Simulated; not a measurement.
**From C to Sn: the HOMO–LUMO gap**

One atom is swapped for its congeners: C2H3F3 (1,1,1-trifluoroethane) `CC(F)(F)F`; Si(CH3)F3 (methyltrifluorosilane); Ge(CH3)F3; Sn(CH3)F3. All are singlets with charge 0.

Shapes, held fixed at every level: PBE0-D4/def2-TZVP. Programs: an electronic-structure code. Values in eV.

Q: How should the HOMO–LUMO gap change along the series?

A: At wB97X-V/def2-TZVPP the HOMO–LUMO gap falls at every step, from 16.71 to 12.92 eV. Every level shows the same order. For atoms past krypton def2 sets carry core potentials with scalar relativity. Relativity is left out for Ge unless named. Orbital gaps aren't excitation energies, and the LUMO depends on the basis.

| level | C2H3F3 | Si(CH3)F3 | Ge(CH3)F3 | Sn(CH3)F3 |
| --- | --- | --- | --- | --- |
| SPW92/def2-TZVPP | 9.87 | 8.92 | 7.60 | 5.72 |
| PBE-D4/def2-TZVPP | 9.75 | 8.92 | 7.69 | 5.83 |
| r2SCAN-D4/def2-TZVPP | 11.14 | 10.07 | 8.56 | 6.49 |
| B3LYP-D4/def2-TZVPP | 11.73 | 10.71 | 9.71 | 7.76 |
| r2SCAN0-D4/def2-TZVPP | 13.32 | 12.10 | 10.94 | 8.81 |
| wB97M-V/def2-TZVPP | 16.15 | 15.09 | 14.47 | 12.64 |
| wB97X-V/def2-TZVPP | 16.71 | 15.69 | 14.91 | 12.92 |

Time and hardware: 28 timed runs behind this (inputs of 8 atoms) took 0.45 to 6.5 s of wall time each (median 2.3 s), on 2 to 4 threads of AMD EPYC 9R45 (where recorded). Some hosts were shared, and the program was a development build.
